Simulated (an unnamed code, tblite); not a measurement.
Compound nanocrystal family: gap (eV) at several levels, gas phase, relaxed structures; the unnamed code, xTB through tblite. Levels of anions in sets without diffuse functions are rough. A dash marks a value that wasn't run or was left out as unsound. The structures are stationary points that may keep the symmetry of their start.

| species | state | geometry | GFN1-xTB | GFN2-xTB | PBE-D4/def2-SVP | PBE-D4/def2-TZVP | PBE0-D4/def2-SVP |
| --- | --- | --- | --- | --- | --- | --- | --- |
| Al7P8H22⁺, cut from wurtzite, disc | singlet | PBE-D4/def2-SVP | 3.75 | 2.86 | 4.19 | 3.90 | 5.97 |
| Al5As4H16⁻, cut from zinc blende | singlet | PBE-D4/def2-SVP | 4.30 | 2.96 | 4.16 | 4.11 | 5.97 |
| Ga7P6H20⁻, cut from zinc blende | singlet | PBE-D4/def2-SVP | 4.64 | 3.40 | 4.21 | 4.06 | 6.02 |
| C17H40Si17, cut from wurtzite | singlet | PBE-D4/def2-SVP | 4.70 | 4.34 | 5.15 | – | 7.05 |
| B6As6, cut from wurtzite, rearranged, bare | singlet | PBE-D4/def2-SVP | 1.59 | 1.67 | 1.60 | 1.56 | 3.04 |
| Ga12As12H32, cut from zinc blende | singlet | PBE-D4/def2-SVP | 3.49 | 3.75 | 3.51 | 3.49 | 5.17 |
| Be9O9, cut from wurtzite, rearranged, rod, bare | singlet | PBE-D4/def2-SVP | 3.43 | 3.70 | 5.40 | 5.05 | 7.84 |

(1) Estimate the column for PBE0-D4/def2-TZVP.

(1) Al7P8H22⁺, cut from wurtzite, disc 5.66; Al5As4H16⁻, cut from zinc blende 5.89; Ga7P6H20⁻, cut from zinc blende 5.86; B6As6, cut from wurtzite, rearranged, bare 2.99; Ga12As12H32, cut from zinc blende 5.14; Be9O9, cut from wurtzite, rearranged, rod, bare 7.39.

Run times: on AMD EPYC 7R13, PBE-D4/def2-SVP relaxation in the unnamed code (7 runs), 15 to 95 s each on one NVIDIA H100 GPU, with 2 to 11 threads. Each time covers all that its run computed. The hosts and some GPUs were shared with other jobs. The unnamed code was a development build.
